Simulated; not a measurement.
Reactions of GeH$_{8}$OSi$_{2}$, SMILES `O[SiH]([SiH3])[GeH3]`.

Computed with an electronic-structure code on PBE0-D4/def2-TZVP structures; ΔE is electronic, products minus reactants. CCSD(T)/CBS adds triple-zeta CCSD(T) − MP2 to the extrapolated MP2 energy (def2 sets, frozen cores). This one scheme is used for every species, atoms too. Functionals use def2-TZVPP. No spin–orbit coupling; open shells (•) take unrestricted orbitals. Spin–orbit coupling would lower the free atoms: a little for O, Si; clearly for Ge. Elements past krypton have def2 core potentials. For Ge, Te outer-core shells are correlated without core-valence functions, so the limit isn't a true one: a few kJ/mol of doubt a bond, and 10 to 20 or more in all where bonds break to atoms. Scalar relativity is left out up to krypton. Each species was taken in one conformer, which may not be the lowest.

```csv
reaction,CCSD(T)/CBS(def2) (kJ/mol)
`O[SiH]([SiH3])[GeH3]` + HCl → `[Cl][GeH3]` + `O[SiH2][SiH3]`,-49
`O[SiH]([SiH3])[GeH3]` + `CCCO` → `OCCC[SiH3]` + `O[SiH2][GeH3]`,10
`O[SiH]([SiH3])[GeH3]` + H₂Te → `[GeH3][TeH]` + `O[SiH2][SiH3]`,?
`O[SiH]([SiH3])[GeH3]` + HCl → `O[SiH](Cl)[GeH3]` + SiH₄,-111
`O[SiH]([SiH3])[GeH3]` → `O[SiH2][SiH3]` + `[GeH2]`,?
`O[SiH]([SiH3])[GeH3]` + `NB(O)Cl` → `NB(Cl)[O][GeH3]` + `O[SiH2][SiH3]`,1
`O[SiH]([SiH3])[GeH3]` → Ge• + 8 H• + O• + 2 Si•,3608
`O[SiH]([SiH3])[GeH3]` + `O[SiH3]` → `O[SiH]([SiH3])O[SiH3]` + GeH₄,-109
```

**Question.** Fill in the missing values. (Best estimate.)

**Answer.** The calculation gave: `O[SiH]([SiH3])[GeH3]` + H₂Te → `[GeH3][TeH]` + `O[SiH2][SiH3]`: -46.9 kJ/mol; `O[SiH]([SiH3])[GeH3]` → `O[SiH2][SiH3]` + `[GeH2]`: +188.0 kJ/mol.

Largest T1 diagnostic: 0.013, for `O[SiH]([SiH3])O[SiH3]`.

Wall-clock times of runs on species here (2 to 15 atoms): PBE0-D4/def2-TZVPP single point (17 runs), 0.2 to 10 s each on 2 to 4 threads; PBE0-D4/def2-TZVP vibrational analysis (14 runs), 1.5 s to 3.3 min each on 2 to 4 threads, plus one NVIDIA H100 GPU for one of the runs. They ran on various AMD EPYC and Arm Neoverse processors (where recorded). Some hosts and some GPUs were shared with other jobs. The program was a development build.
